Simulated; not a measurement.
A made-up structure of C2H5BSi, singlet:

C1  (1.582, -0.569, -1.200)
B2  (0.410, -0.160, -0.310)
C3  (-0.629, 0.217, 0.478)
Si4  (-1.908, 0.674, 1.448)
H5  (1.983, -1.550, -0.937)
H6  (-0.426, 0.015, 1.498)
H7  (1.284, -0.589, -2.253)
H8  (-2.772, 1.857, 1.210)
H9  (-2.342, -0.042, 2.674)
(Å)

It is relaxed with PBE-D4/def2-SVP and then PBE0-D4/def2-TZVP. Atoms count as bonded within 1.22 times the sum of their covalent radii (H–H: 0.88 Å). The end point is not checked to be a true minimum.

**Question.** Does its bonding change? (Judge from chemistry; the calculation decides.)

**Answer.** The calculation gives: Yes. Formed: none; broken: Si4–H6.

Where it ends: The first stage lowers the energy by 2.34 eV in 20 steps. It ends as C₂H₅BSi ([CH2][B][CH][SiH2]):
```
atom    x (Å)    y (Å)    z (Å)
  C1   0.9680  -0.4507  -1.2328
  B2   0.4109  -0.4156   0.0392
  C3  -0.2662  -0.3088   1.3499
 Si4  -1.7187   0.5955   1.2689
  H5   0.8524  -1.3007  -1.8977
  H6   0.1365  -0.6947   2.2807
  H7   1.5763   0.3582  -1.6245
  H8  -2.2335   1.0974  -0.0186
  H9  -2.5449   0.9727   2.4433
```

Labels in which every atom is bracketed show which atoms are joined, not bond orders.

For scale, one of the runs: PBE0-D4/def2-TZVP relaxation, 160 basis functions, launched by `dft run in.yaml --threads 2 --pin off --events-out ev --progress --plain --max-ram 4352MiB`. The run took about 48 s on 2 CPU threads of an Arm Neoverse V2 (shared host).
